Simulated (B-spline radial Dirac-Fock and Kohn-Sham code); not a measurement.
# 1s emission of No⁺

System: the No⁺ ion, [Rn] 5f14 7p1 (an excited configuration).

The run's input, task.json:

```json
{"items": [{
  "Z": 102,
  "q": 1,
  "cfg": [[1, 0, 2], [2, 0, 2], [2, 1, 6], [3, 0, 2], [3, 1, 6], [3, 2, 10], [4, 0, 2], [4, 1, 6], [4, 2, 10], [4, 3, 14], [5, 0, 2], [5, 1, 6], [5, 2, 10], [5, 3, 14], [6, 0, 2], [6, 1, 6], [7, 1, 1]],
  "A": 259,
  "rrms": 5.8989,
  "do": ["binding", "quiet", "decay"],
  "holes": ["K", "L1", "L2", "L3", "M1", "M2", "M3", "M4", "M5", "N1", "N2", "N3", "N4", "N5", "N6", "N7"]
}]}
```

Command: `python xray_run.py task.json out`

Calculated with an atomic code on a B-spline grid, using independent-particle radiative and Coulomb Auger rates from relativistic LDA hole-state orbitals, with Dirac-Fock energies.

```csv
line,multipole,energy (eV),width (meV),share (%)
K-L1,M1,119969.1,351,0.257
Kα2 (K-L2),E1,120943.9,41900,30.6
Kα1 (K-L3),E1,127349.7,63500,46.4
K-M1,M1,141516.0,114,0.0831
Kβ3 (K-M2),E1,141961.4,7340,5.37
Kβ1 (K-M3),E1,143488.2,14900,10.9
Kβ5'' (K-M4),E2,144169.6,325,0.238
Kβ5' (K-M5),E2,144455.2,347,0.253
K-N1,M1,147097.0,34.5,0.0252
Kβ2'' (K-N2),E1,147305.1,1880,1.38
Kβ2' (K-N3),E1,147726.6,4060,2.97
K-N4,E2,148051.4,103,0.0754
K-N5,E2,148125.4,111,0.0810
K-O2,E1,148794.4,500,0.365
K-O3,E1,148903.1,1070,0.781
K-O4,E2,149033.0,24.5,0.0179
K-O5,E2,149049.2,26.0,0.0190
K-P2,E1,149160.3,84.4,0.0617
K-P3,E1,149177.9,154,0.113
```

The listed lines hold 100.0 % of the radiative rate. The radiative width is 137 eV in the length form and 140 eV in the velocity form; the two differ because the transition energies are not eigenvalue differences of the potential that gave the orbitals. Kα2/Kα1 is 0.660 and Kβ/Kα is 0.295.
